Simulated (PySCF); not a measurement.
Compound: Zr(C5H4SMe)Cl3, C6H7Cl3SZr (singlet state).
Bonds: Zr1–C2, Zr1–C5, Zr1–C6, Zr1–C7, Zr1–C8, Zr1–Cl16, Zr1–Cl17, Zr1–Cl18, C2–S3, C2–C5, C2–C8, S3–C4, C5–C6, C6–C7, C7–C8. Hydrogens: H9, H10, H11 on C4; H12 on C5; H13 on C6; H14 on C7; H15 on C8.

The closed-shell ground state was solved at several levels (PySCF, density fitting, gas phase). Geometry: PBE0-D3(BJ)/def2-SVP; no solvent, vibrations or thermal averaging. Atoms past krypton carry effective core potentials; spin–orbit coupling is left out.

```json
{"level": "PBE0/pcSseg-1 (def2-TZVP on Zr)", "basis functions": "273", "total energy (Eh)": "-2058.0014", "HOMO (eV)": "-6.87", "LUMO (eV)": "-2.16", "gap (eV)": "4.71", "dipole (D)": "4.84"}
{"level": "KT2/pcSseg-1 (def2-TZVP on Zr)", "basis functions": "273", "total energy (Eh)": "-2076.5856", "HOMO (eV)": "-5.89", "LUMO (eV)": "-3.00", "gap (eV)": "2.89", "dipole (D)": "4.72"}
```

Estimate the row for B3LYP/def2-SVPD, a basis of 318 functions; the other rows only guide the guess.

Total energy -2058.3488 Eh, HOMO -6.60 eV, LUMO -2.32 eV, gap 4.28 eV, dipole 4.70 D.

Over all these levels, which gives the widest orbital gap and which the narrowest?

PBE0/pcSseg-1 (def2-TZVP on Zr) (global hybrid, 25 % exact exchange) has the widest, 4.71 eV, and KT2/pcSseg-1 (def2-TZVP on Zr) (GGA) the narrowest, 2.89 eV. The two share the basis. From the narrowest to the widest the HOMO moves by -0.98 eV and the LUMO by +0.84 eV.

How far do the dipole and the HOMO energy spread over the levels?

The dipole runs from 4.70 to 4.84 D (mean 4.75 D) and the HOMO from -6.87 to -5.89 eV.

Wall times with 18 atoms in the input: KT2/pcSseg-1 Zr:def2-TZVP NMR shielding, 2 min; PBE0/pcSseg-1 Zr:def2-TZVP NMR shielding, 2.3 min; TDDFT B3LYP/def2-SVPD, 3.8 min. They ran on one thread of Arm Neoverse V2. This isn't a like-for-like benchmark. The hosts were shared, so the times are rough.
